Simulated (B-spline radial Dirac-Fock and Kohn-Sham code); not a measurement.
Calculated with a radial finite-basis atomic code, using relaxed Dirac-Fock hole states (ΔSCF) with Breit and QED corrections and a finite nucleus. The model has no electron correlation.

Question: An atom or ion in its tabulated ground configuration has these computed binding energies (the last is its least bound level). Which is it?

```
level  binding energy (eV)
   L1              15184.1
   L2              14543.7
   M2               3612.0
   N4                700.7
   N5                681.0
   N7                416.3
 O2,3                353.6
```

Answer: Hg¹⁵⁺: Z = 80 with 65 electrons, [Kr] 4d10 4f14 5s2 5p3.

Question: Identify the element and charge state from the binding energies below (tabulated ground configuration; the least bound level is included).

| level | binding energy (eV) |
| --- | --- |
| 2s | 26695.2 |
| 3d3/2 | 5750.4 |
| 3d5/2 | 5522.5 |
| 4s | 3067.9 |
| 4p1/2 | 2882.6 |
| 4d5/2 | 2198.2 |
| 4f | 1813.7 |

Answer: Bk³⁹⁺: Z = 97 with 58 electrons, [Kr] 4d10 4f12.

Question: Identify the element and charge state from the binding energies below (tabulated ground configuration; the least bound level is included).

| level | binding energy (eV) |
| --- | --- |
| K | 7964.6 |
| L1 | 1568.9 |
| L2,3 | 1466.3 |

Answer: Fe¹⁸⁺: Z = 26 with 8 electrons, [He] 2s2 2p4. The hydrogen-like estimate √(E/Ry) = 24.2 for the K level lies 1.8 below Z; the outermost level, at 1466.3 eV, fixes the charge.

Question: An atom or ion in its tabulated ground configuration has these computed binding energies (the last is its least bound level). Which is it?

```csv
level,binding energy (eV)
L1,11503.4
L2,10974.8
M1,3128.1
M2,2896.5
M5,2218.5
N1,1097.9
"N6,7",574.5
```

Answer: Lu²¹⁺: Z = 71 with 50 electrons, [Kr] 4d10 4f4.
